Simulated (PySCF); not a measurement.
Two-component Hartree-Fock for At⁴⁺ (astatine, charge +4)

Start: [Xe] 4f14 5d10 6s2 6p1; 6p1/2 filled at m_j = +1/2. Calculated with PySCF 2.14 in x2c-SVPall-2c (7s11p7d2f, 89 functions): generalised Hartree-Fock with the X2C-1e Hamiltonian and a Gaussian nucleus; one run each with spin-orbit coupling (SO) switched off, then screened by Boettger's factors.

```tsv
spinor shell	electrons	ε, spin-free (eV)	ε, screened SO (eV)	weight of nominal j (screened SO)	rms radius, screened SO (bohr)
1s1/2	2	-96322.3	-96273.0	1.000	0.0172
2s1/2	2	-17660.2	-17643.9	1.000	0.0695
2p1/2	2	-15054.3	-16945.4	1.000	0.0585
2p3/2	4	-15054.3	-14339.9	1.000	0.0672
3s1/2	2	-4416.4	-4410.4	1.000	0.177
3p1/2	2	-3666.5	-4094.9	1.000	0.169
3p3/2	4	-3666.5	-3499.7	1.000	0.186
3d3/2	4	-2919.4	-2990.5	1.000	0.163
3d5/2	6	-2919.4	-2866.4	1.000	0.167
4s1/2	2	-1113.5	-1111.1	1.000	0.386
4p1/2	2	-863.90	-971.38	1.000	0.388
4p3/2	4	-863.90	-820.86	1.000	0.423
4d3/2	4	-578.38	-593.68	1.000	0.432
4d5/2	6	-578.38	-565.50	1.000	0.438
4f5/2	6	-265.03	-267.15	1.000	0.452
4f7/2	8	-265.03	-260.71	1.000	0.454
5s1/2	2	-254.49	-253.47	1.000	0.844
5p1/2	2	-179.83	-201.29	1.000	0.894
5p3/2	4	-179.83	-170.60	1.000	0.980
5d3/2	4	-91.230	-92.984	1.000	1.17
5d5/2	6	-91.230	-88.791	1.000	1.18
6s1/2	2	-61.795	-61.495	0.999	1.95
6p1/2	1	-46.752	-50.162	1.000	2.20
```

```tsv
quantity	spin-free	screened SO
E (hartree)	-22844.73223	-22893.09053
M_J	1/2	1/2
⟨J²⟩	1.248	0.754
⟨L²⟩	2.015	2.215
⟨S²⟩	0.755	0.957
```

Each row is a mean over spinors that exchange with the open shell spreads, by up to 0.922 eV (6s1/2).

Breit and QED terms are absent; they matter most for the inner s and p1/2 levels.

Densities and radii are taken from the X2C orbitals without a picture-change correction, which distorts them close to the nucleus.

Without spin-orbit coupling the j labels of p, d and f shells carry no meaning; the spin-free column gives the mean over the occupied spinors of each nl shell, and its ⟨J²⟩ belongs to a mixture of degenerate components.
